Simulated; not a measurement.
Species: the calcium ion Ca2+. Configuration: [He] 2s2 2p5 3s2 3p6 3d1 (not the ground configuration). Method: scalar-relativistic Kohn-Sham, MS2 meta-GGA, spin-polarised, spherical densities, finite nucleus; open shells are filled with parallel spins first; meta-GGA in the generalised Kohn-Sham scheme; Fermi nuclear charge, rms radius 3.4776 fm; computed with a radial shooting solver on a logarithmic mesh with Libxc functionals.

Normalised radial functions P(r) = r R(r), r in bohr:

r,3s up,3d down
0.009666,0.1527,0.0000
0.01239,0.1842,0.0001
0.01587,0.2182,0.0002
0.02018,0.2515,0.0003
0.02586,0.2821,0.0007
0.03314,0.3026,0.0014
0.04246,0.3037,0.0027
0.05441,0.2741,0.0054
0.06917,0.2049,0.0101
0.08864,0.0833,0.0188
0.1136,-0.0874,0.0345
0.1456,-0.2852,0.0610
0.1851,-0.4581,0.1021
0.2371,-0.5478,0.1659
0.3039,-0.4742,0.2550
0.3894,-0.2004,0.3699
0.495,0.2211,0.5006
0.6344,0.6847,0.6347
0.8129,1.0025,0.7400
1.042,1.0494,0.7844
1.324,0.8482,0.7522
1.697,0.5217,0.6466
2.175,0.2391,0.5030
2.787,0.0785,0.3428
3.543,0.0181,0.1983
4.54,0.0024,0.0891
5.818,0.0002,0.0296

3s up: eigenvalue -70.248 eV, 2 radial nodes at r = 0.101, 0.440 bohr, <r> = 1.10 bohr, 90 % of the charge inside 1.64 bohr. 3d down (empty): eigenvalue -17.264 eV, 0 radial nodes, <r> = 1.54 bohr, 90 % of the charge inside 2.63 bohr.

Cost: the calculation behind this took 0.13 s (wall time) on one thread (processor not recorded).
